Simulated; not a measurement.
Ionisation ladder of fermium, from Fm I to Fm XXII. Each ion is in the ground configuration listed by NIST, and IE = E(next ion) - E(this ion). Calculated with a radial shooting solver on a logarithmic mesh with Libxc functionals: non-relativistic Kohn-Sham, PBE, spin-polarised, spherical densities, point nucleus; open shells are filled with parallel spins first (spin-orbit coupling, left out, can overturn this in heavy ions); relativity is left out, which matters for an element this heavy.

[
 {"species": "Fm I", "configuration": "[Rn] 5f12 7s2", "E (hartree)": "-31287.7011", "IE, Delta-SCF (eV)": "5.367", "-e(HOMO) (eV)": "3.323", "HOMO": "7s down", "<r> HOMO (bohr)": "4.64", "IE, NIST (eV)": "6.5", "kind": "semi-emp.", "error (eV)": "-1.133"},
 {"species": "Fm II", "configuration": "[Rn] 5f12 7s1", "E (hartree)": "-31287.5038", "IE, Delta-SCF (eV)": "10.559", "-e(HOMO) (eV)": "8.180", "HOMO": "7s up", "<r> HOMO (bohr)": "4.14", "IE, NIST (eV)": "12.4", "kind": "semi-emp.", "error (eV)": "-1.841"},
 {"species": "Fm III", "configuration": "[Rn] 5f12", "E (hartree)": "-31287.1158", "IE, Delta-SCF (eV)": "34.140", "-e(HOMO) (eV)": "26.248", "HOMO": "5f down", "<r> HOMO (bohr)": "1.03", "IE, NIST (eV)": "23.2", "kind": "semi-emp.", "error (eV)": "+10.940"},
 {"species": "Fm IV", "configuration": "[Rn] 5f11", "E (hartree)": "-31285.8612", "IE, Delta-SCF (eV)": "50.811", "-e(HOMO) (eV)": "42.263", "HOMO": "5f down", "<r> HOMO (bohr)": "0.992", "IE, NIST (eV)": "39.3", "kind": "semi-emp.", "error (eV)": "+11.511"},
 {"species": "Fm V", "configuration": "[Rn] 5f10", "E (hartree)": "-31283.9939", "IE, Delta-SCF (eV)": "68.668", "-e(HOMO) (eV)": "59.555", "HOMO": "5f down", "<r> HOMO (bohr)": "0.965", "IE, NIST (eV)": "55", "kind": "theory", "error (eV)": "+13.668"},
 {"species": "Fm VI", "configuration": "[Rn] 5f9", "E (hartree)": "-31281.4704", "IE, Delta-SCF (eV)": "87.567", "-e(HOMO) (eV)": "77.739", "HOMO": "6p down", "<r> HOMO (bohr)": "1.55", "IE, NIST (eV)": "74", "kind": "theory", "error (eV)": "+13.567"},
 {"species": "Fm VII", "configuration": "[Rn] 5f8", "E (hartree)": "-31278.2524", "IE, Delta-SCF (eV)": "107.40", "-e(HOMO) (eV)": "93.350", "HOMO": "6p down", "<r> HOMO (bohr)": "1.51", "IE, NIST (eV)": "93", "kind": "theory", "error (eV)": "+14.4"},
 {"species": "Fm VIII", "configuration": "[Rn] 5f7", "E (hartree)": "-31274.3056", "IE, Delta-SCF (eV)": "133.77", "-e(HOMO) (eV)": "109.61", "HOMO": "6p down", "<r> HOMO (bohr)": "1.47", "IE, NIST (eV)": "120", "kind": "theory", "error (eV)": "+13.8"},
 {"species": "Fm IX", "configuration": "[Rn] 5f6", "E (hartree)": "-31269.3896", "IE, Delta-SCF (eV)": "155.74", "-e(HOMO) (eV)": "126.90", "HOMO": "6p down", "<r> HOMO (bohr)": "1.43", "IE, NIST (eV)": "136", "kind": "theory", "error (eV)": "+19.7"},
 {"species": "Fm X", "configuration": "[Rn] 5f5", "E (hartree)": "-31263.6664", "IE, Delta-SCF (eV)": "178.46", "-e(HOMO) (eV)": "144.77", "HOMO": "6p down", "<r> HOMO (bohr)": "1.40", "IE, NIST (eV)": "162", "kind": "theory", "error (eV)": "+16.5"},
 {"species": "Fm XI", "configuration": "[Rn] 5f4", "E (hartree)": "-31257.1082", "IE, Delta-SCF (eV)": "93.313", "-e(HOMO) (eV)": "163.21", "HOMO": "6p down", "<r> HOMO (bohr)": "1.36", "IE, NIST (eV)": "185", "kind": "theory", "error (eV)": "-91.687"},
 {"species": "Fm XII", "configuration": "[Hg] 5f7 6p2", "E (hartree)": "-31253.6790", "IE, Delta-SCF (eV)": "206.23", "-e(HOMO) (eV)": "175.39", "HOMO": "6p up", "<r> HOMO (bohr)": "1.37", "IE, NIST (eV)": "209", "kind": "theory", "error (eV)": "-2.8"},
 {"species": "Fm XIII", "configuration": "[Hg] 5f6 6p2", "E (hartree)": "-31246.1001", "IE, Delta-SCF (eV)": "230.38", "-e(HOMO) (eV)": "194.14", "HOMO": "6p up", "<r> HOMO (bohr)": "1.34", "IE, NIST (eV)": "237", "kind": "theory", "error (eV)": "-6.6"},
 {"species": "Fm XIV", "configuration": "[Hg] 5f5 6p2", "E (hartree)": "-31237.6337", "IE, Delta-SCF (eV)": "221.68", "-e(HOMO) (eV)": "213.39", "HOMO": "6p up", "<r> HOMO (bohr)": "1.31", "IE, NIST (eV)": "257", "kind": "theory", "error (eV)": "-35.3"},
 {"species": "Fm XV", "configuration": "[Hg] 5f5 6p1", "E (hartree)": "-31229.4871", "IE, Delta-SCF (eV)": "238.34", "-e(HOMO) (eV)": "229.99", "HOMO": "6p up", "<r> HOMO (bohr)": "1.30", "IE, NIST (eV)": "276", "kind": "theory", "error (eV)": "-37.7"},
 {"species": "Fm XVI", "configuration": "[Hg] 5f5", "E (hartree)": "-31220.7284", "IE, Delta-SCF (eV)": "295.27", "-e(HOMO) (eV)": "267.85", "HOMO": "6s down", "<r> HOMO (bohr)": "1.23", "IE, NIST (eV)": "300", "kind": "theory", "error (eV)": "-4.7"},
 {"species": "Fm XVII", "configuration": "[Hg] 5f4", "E (hartree)": "-31209.8774", "IE, Delta-SCF (eV)": "321.62", "-e(HOMO) (eV)": "289.35", "HOMO": "6s down", "<r> HOMO (bohr)": "1.21", "IE, NIST (eV)": "326", "kind": "theory", "error (eV)": "-4.4"},
 {"species": "Fm XVIII", "configuration": "[Hg] 5f3", "E (hartree)": "-31198.0579", "IE, Delta-SCF (eV)": "348.56", "-e(HOMO) (eV)": "311.30", "HOMO": "6s down", "<r> HOMO (bohr)": "1.19", "IE, NIST (eV)": "351", "kind": "theory", "error (eV)": "-2.4"},
 {"species": "Fm XIX", "configuration": "[Hg] 5f2", "E (hartree)": "-31185.2487", "IE, Delta-SCF (eV)": "376.04", "-e(HOMO) (eV)": "333.69", "HOMO": "6s down", "<r> HOMO (bohr)": "1.17", "IE, NIST (eV)": "377", "kind": "theory", "error (eV)": "-1.0"},
 {"species": "Fm XX", "configuration": "[Hg] 5f1", "E (hartree)": "-31171.4294", "IE, Delta-SCF (eV)": "404.06", "-e(HOMO) (eV)": "356.50", "HOMO": "6s down", "<r> HOMO (bohr)": "1.16", "IE, NIST (eV)": "402", "kind": "theory", "error (eV)": "+2.1"},
 {"species": "Fm XXI", "configuration": "[Hg]", "E (hartree)": "-31156.5803", "IE, Delta-SCF (eV)": "389.21", "-e(HOMO) (eV)": "379.72", "HOMO": "6s", "<r> HOMO (bohr)": "1.14", "IE, NIST (eV)": "430", "kind": "theory", "error (eV)": "-40.8"},
 {"species": "Fm XXII", "configuration": "[Xe] 4f14 5d10 6s1", "E (hartree)": "-31142.2771", "IE, Delta-SCF (eV)": "410.09", "-e(HOMO) (eV)": "400.46", "HOMO": "6s up", "<r> HOMO (bohr)": "1.13", "IE, NIST (eV)": "453", "kind": "theory", "error (eV)": "-42.9"}
]

Reference values: NIST Atomic Spectra Database (exp. = measured, semi-emp. = semi-empirical, theory = theoretical value adopted there). The ionisation energy per charge of the ion left behind rises most, in proportion, at Fm III ([Rn] 5f12), from 5.280 to 11.380 eV. Against the entries that are not theoretical the mean signed error is +11.0 % and the largest +47.2 %. Relativity is left out here, which matters for elements this heavy. Open shells are spherical and high-spin; term and fine-structure splittings are not resolved. Where the value falls from one ion to the next, the NIST configurations are not the lowest of this model.

Run times: 23 timed runs behind this needed 0.19 to 0.28 s of wall time each (median 0.24 s), on one thread (processor not recorded).
